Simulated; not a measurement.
Sn(Me)(Cl)2 (CH3Cl2Sn), SMILES [CH3][Sn+]([Cl])[Cl], charge +1. Atoms are numbered in the order given.

```xyz
7

Sn    -0.2372    -0.1804    -0.0397
C     -1.9338    -1.4710    -0.3297
H     -1.5878    -2.2848    -0.9838
H     -2.7204    -0.8601    -0.7918
H     -2.2099    -1.8425     0.6678
Cl    -0.1590     2.0068    -0.7289
Cl     1.7079    -0.8264     0.9919
```
Charge +1, spin multiplicity 1.

The structure is a stationary point at B3LYP-D3(BJ)/def2-SVP. The multiplicity is an assumed one; no other spin state was optimised. The isomer is the one that the SMILES or the coordinates give; other isomers of the formula were not compared. The def2 effective core potentials stand for the cores of Sn; spin–orbit coupling is left out.

Two levels are set side by side: PBE-D3(BJ)/def2-SVP and B3LYP-D3(BJ)/def2-SVP. Each level has its own optimised geometry; the coordinates shown are those of the second. Differences are taken from unrounded values.

```
quantity              B3LYP-D3(BJ)
--------------------  ------------
mean bond length (Å)         1.673
bond Sn1–C2 (Å)              2.151
bond Sn1–Cl6 (Å)             2.295
bond Sn1–Cl7 (Å)             2.295
bond C2–H3 (Å)               1.100
bond C2–H4 (Å)               1.098
bond C2–H5 (Å)               1.100
```

### Question
What does PBE-D3(BJ) give, and how far is it from B3LYP-D3(BJ)? (The exact figures need the calculation; the answer reports its results.)

### Answer

```
quantity              PBE-D3(BJ)  PBE-D3(BJ) minus B3LYP-D3(BJ)
--------------------  ----------  -----------------------------
mean bond length (Å)       1.679                          0.006
bond Sn1–C2 (Å)            2.149                         -0.003
bond Sn1–Cl6 (Å)           2.301                          0.007
bond Sn1–Cl7 (Å)           2.301                          0.007
bond C2–H3 (Å)             1.108                          0.008
bond C2–H4 (Å)             1.106                          0.008
bond C2–H5 (Å)             1.108                          0.008
```

Exact exchange shortens and stiffens bonds; PBE has none. Differences between two approximate levels are no errors against the true value.
